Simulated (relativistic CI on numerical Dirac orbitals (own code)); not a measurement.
## Radial parameters of Lr⁹⁵⁺

Computed by Dirac-Coulomb-Breit CI, separate exchange-only KLI orbitals for each configuration, a model potential for QED, unscaled Slater integrals (own radial code, finite nucleus).

Slater integrals F^k, G^k are unscaled and averaged over j, outside the closed core 1s2; ζ comes from projecting the Hamiltonian with its Breit term on Σ l·s of the shell.

- 2s2.2p4: F^2(2p,2p) = 2.05e+06, ζ(2p) = 3.787e+07 cm⁻¹; <r>(2p) = 0.04397, <r^2>(2p) = 0.002415 (bohr units).
- 2s.2p5: G^1(2s,2p) = 2.3388e+06, ζ(2p) = 3.7857e+07 cm⁻¹; <r>(2s) = 0.04614, <r^2>(2s) = 0.002592, <r>(2p) = 0.044, <r^2>(2p) = 0.002418 (bohr units).
- 2s2.2p3.3s: F^2(2p,2p) = 2.0581e+06, ζ(2p) = 3.8179e+07, G^1(2p,3s) = 245070 cm⁻¹; <r>(2p) = 0.04381, <r^2>(2p) = 0.002397, <r>(3s) = 0.1128, <r^2>(3s) = 0.01469 (bohr units).

Averages of the first 10 configurations, taken without configuration mixing, which lowers the lowest level and can move excited configurations by several eV; other configurations of the list can lie among them:

| Configuration | Parity | States | Average energy above the lowest level (eV) |
| --- | --- | --- | --- |
| 2s2.2p4 | even | 15 | 4702.9 |
| 2s.2p5 | odd | 12 | 10126.8 |
| 2p6 | even | 1 | 15650.1 |
| 2s2.2p3.3s | odd | 40 | 23398.2 |
| 2s2.2p3.3p | even | 120 | 24973.6 |
| 2s2.2p3.3d | odd | 200 | 26094.5 |
| 2p5.3s | odd | 12 | 34268.8 |
| 2p5.3p | even | 36 | 35820.3 |
| 2s.2p4.3s | even | 60 | 28783.6 |
| 2p5.3d | odd | 60 | 36943.6 |

Cost: the run behind this took 2 s (wall time) on one thread (processor not recorded).
